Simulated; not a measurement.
A set of 12 reactions (ligand exchange), with CCSD(T)/CBS values in kJ/mol:

```json
{"reaction": "`C[SiH2]SP` + `CC[SeH]` → `CC[Se][SiH2]C` + `PS`", "ΔE": "-0.7"}
{"reaction": "`N=C([SiH3])BO` + `OC[SiH2]S` → `[SiH3]OC[SiH2]S` + `N=CBO`", "ΔE": "-109.9"}
{"reaction": "`CCO[SiH2]C` + `[SiH3][TeH]` → `C[SiH2][Te][SiH3]` + `CCO`", "ΔE": "23.1"}
{"reaction": "`N[SiH](F)BCl` + H₂Te → `ClB[TeH]` + `N[SiH2]F`", "ΔE": "-90.7"}
{"reaction": "`F[SiH2][BH][SnH3]` + `OBO` → `OB[O][SnH3]` + `B[SiH2]F`", "ΔE": "-26.6"}
{"reaction": "`C[S][Zn][F]` + CH₃SH → `C[S][Zn][S]C` + H–F", "ΔE": "-14.4"}
{"reaction": "`F[SiH](F)O[SiH3]` + H₂Se → `F[SiH]([SeH])O[SiH3]` + H–F", "ΔE": "94.8"}
{"reaction": "`BO[SiH2]S[SiH3]` + `N[SiH2]CO` → `BN[SiH2]CO` + `O[SiH2]S[SiH3]`", "ΔE": "0.4"}
{"reaction": "`[CH3][Al]([OH])[SiH2]O` + `[NH2][ZnH]` → `O[SiH2][NH][ZnH]` + `[CH3][AlH][OH]`", "ΔE": "-103.9"}
{"reaction": "`CNBN` + `N=CO` → `N=COBN` + CH₃NH₂", "ΔE": "-8.0"}
{"reaction": "`N[SiH2][TeH]` + `CCO` → `CCO[SiH2]N` + H₂Te", "ΔE": "-43.8"}
{"reaction": "`F[Si](Cl)(Cl)[O][GeH3]` + `N=CBO` → `OB/C=[N]/[GeH3]` + `O[Si](F)(Cl)Cl`", "ΔE": "60.0"}
```

Isolated molecules relaxed with PBE0-D4/def2-TZVP; ΔE leaves out vibrations. CCSD(T)/CBS is the MP2 limit (def2-TZVPP, def2-QZVPP) plus CCSD(T) − MP2 in def2-TZVPP, frozen cores. This one scheme is used for every species. Functionals use def2-TZVPP. B3LYP here is the variant with VWN-RPA as its local correlation; programs differ in this. Elements past krypton have def2 core potentials. For Ge, Se, Sn, Te outer-core shells are correlated without core-valence functions, which leaves a few kJ/mol of doubt a bond. Scalar relativity is left out up to krypton. One conformer a species, not always the lowest.

(1) Give the mean, mean absolute and largest difference (level minus CCSD(T)/CBS, kJ/mol) for: PBE-D4, r2SCAN-D4, PBE0-D4, B3LYP-D4, B2PLYP, r2SCAN, PBE0, B3LYP, HF/def2-TZVPP, MP2/def2-TZVPP, SCS-MP2/def2-TZVPP, HF/def2-QZVPP, HF/CBS(def2), CCSD/CBS(def2). (Estimate.)

The largest T1 diagnostic in the set is 0.016, for `[NH2][ZnH]` (customary mark 0.02).

CCSD(T)/CBS is a level of theory with its own doubt, and the functionals carry their triple-zeta basis error, so these figures describe this set and don't rank the functionals.

## Answers

(1) Computed: 
| level | mean | mean absolute | largest |
| --- | --- | --- | --- |
| PBE-D4 | 3.9 | 9.5 | 26.6 |
| r2SCAN-D4 | 2.1 | 2.5 | 5.2 |
| PBE0-D4 | 2.7 | 6.9 | 14.9 |
| B3LYP-D4 | 2.5 | 3.6 | 7.5 |
| B2PLYP | 1.7 | 4.4 | 13.0 |
| r2SCAN | 2.4 | 3.0 | 6.9 |
| PBE0 | 3.6 | 6.3 | 16.6 |
| B3LYP | 4.2 | 6.4 | 17.1 |
| HF/def2-TZVPP | 2.6 | 13.4 | 33.1 |
| MP2/def2-TZVPP | -2.5 | 3.1 | -10.7 |
| SCS-MP2/def2-TZVPP | -0.8 | 5.0 | 9.0 |
| HF/def2-QZVPP | 3.1 | 14.8 | 35.8 |
| HF/CBS(def2) | 3.1 | 15.0 | 36.1 |
| CCSD/CBS(def2) | 0.9 | 2.0 | 4.8 |

Wall-clock times of runs on species here (2 to 15 atoms): PBE-D4/def2-TZVPP single point (44 runs), 0.2 to 13 s each on 2 to 4 threads, plus one NVIDIA H100 GPU for 4 of the runs; B3LYP-D4/def2-TZVPP single point (44 runs), 0.25 to 11 s each on 2 to 4 threads, plus one NVIDIA H100 GPU for 4 of the runs; MP2/def2-QZVPP single point (32 runs), 4.9 to 54 s each on 2 to 4 threads, plus one NVIDIA H100 GPU for 2 of the runs; PBE0-D4/def2-TZVP vibrational analysis (32 runs), 1.2 s to 4.9 min each on 2 to 4 threads, plus one NVIDIA H100 GPU for 2 of the runs. They ran on various AMD EPYC, Arm Neoverse and Intel Xeon processors (where recorded). Some hosts and some GPUs were shared, and the program was a development build.
